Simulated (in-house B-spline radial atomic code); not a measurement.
Removing one electron from Ds106+

Closed shell [He] 2s2. Computed with a B-spline radial code for spherical atoms: Koopmans values of Dirac-Hartree-Fock plus a diagonal self-energy, in second order or with its direct term screened (direct RPA, with the hole-particle interaction, or full time-dependent Hartree-Fock), linearised in energy; no-pair Dirac-Coulomb Hamiltonian, finite nucleus. Shifts add to the Koopmans value (the ΔSCF shift is orbital relaxation alone); the final value takes TDHF screening with Breit and QED.

Command:
```bash
python run_mb.py task.json out
```
Settings (nuclear radius in fm, box in bohr, cutoff in hartree):
```
basis_form          2
Z                   110
core_configuration  [He] 2s2
rms_radius          6.05221
mass_number         282
speed_of_light      137.036
box_radius          1.514
lmax                7
intervals           54
virtual_cutoff      48400.0
```

Time taken, with all properties: 0.7 s on 1 thread of Arm Neoverse V2 (shared host).

Energies in eV:

| subshell | Koopmans | ΔSCF shift | second order | direct RPA | hole-particle | TDHF | Breit + QED | final |
| --- | --- | --- | --- | --- | --- | --- | --- | --- |
| 2s1/2 | 51784.79 | -0.589 | ? | ? | ? | ? | ? | ? |

(1) What does the self-energy do to 2s1/2?

Answers

(1) It shifts the removal energy by 6.695 eV in second order, 5.988 with direct RPA, 7.026 with the hole-particle term and 6.663 with TDHF screening (quasi-particle weight 0.996); Breit and QED add -189.513 eV. The final value is 51601.94 eV.
